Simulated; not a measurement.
Neutral oganesson, 118 electrons, occupied as [Rn] 5f14 6d10 7s2 7p4 7d2 (a chosen configuration; the ground configuration is not known). All-electron calculation, non-relativistic Kohn-Sham, LDA (Slater exchange, Perdew-Wang correlation), spin-unpolarised, spherical densities, point nucleus; relativity is left out, which matters for an element this heavy. Program: a radial shooting solver on a logarithmic mesh with Libxc functionals.

Local quantities along the radius. ELF = 1/(1 + alpha^2) is the electron localisation function; alpha = (tau - tau_W)/tau_unif compares the Pauli kinetic energy density with that of the uniform gas.

r (bohr)	ELF	alpha
0.0005966	0.999	0.02566
0.0007058	0.999	0.02656
0.0008349	0.999	0.02767
0.0009876	0.999	0.02905
0.001168	0.999	0.03076
0.001382	0.999	0.03293
0.001635	0.999	0.03569
0.001934	0.998	0.03926
0.002288	0.998	0.04395
0.002706	0.997	0.05024
0.003201	0.997	0.05886
0.003787	0.995	0.07096
0.00448	0.992	0.08847
0.005299	0.987	0.1146
0.006268	0.977	0.1551
0.007415	0.954	0.2197
0.008772	0.904	0.3254
0.01038	0.801	0.4980
0.01227	0.632	0.7632
0.01452	0.453	1.100
0.01718	0.351	1.361
0.02032	0.356	1.345
0.02404	0.458	1.088
0.02843	0.598	0.8201
0.03363	0.686	0.6773
0.03979	0.682	0.6834
0.04707	0.582	0.8472
0.05568	0.445	1.116
0.06586	0.402	1.220
0.07791	0.496	1.008
0.09143	0.617	0.7877
0.1082	0.636	0.7571
0.1279	0.502	0.9959
0.1513	0.378	1.283
0.179	0.471	1.060
0.2118	0.656	0.7240
0.2505	0.688	0.6736
0.2963	0.458	1.088
0.3506	0.250	1.731
0.4147	0.472	1.057
0.4906	0.705	0.6461
0.5803	0.655	0.7250
0.6865	0.423	1.169
0.812	0.337	1.403
0.9606	0.542	0.9193
1.136	0.682	0.6829
1.344	0.582	0.8474
1.59	0.353	1.354
1.881	0.281	1.601
2.225	0.440	1.128
2.632	0.602	0.8135
3.114	0.533	0.9351
3.683	0.303	1.516
4.357	0.129	2.596
5.154	0.064	3.829
6.097	0.041	4.841
7.212	0.026	6.062
8.532	0.014	8.401
10.09	0.006	13.40
11.94	0.002	25.04
14.12	0.000	55.68
16.71	0.000	150.5

On this mesh the ELF has minima near r = 0.017, 0.066, 0.15, 0.35, 0.81, 1.9 bohr, which separate the shells, and maxima near 0.034 (0.69), 0.11 (0.64), 0.25 (0.69), 0.49 (0.71), 1.1 (0.68), 2.6 (0.60).

Cost: the calculation behind this took 0.14 s (wall time) on one thread (processor not recorded).
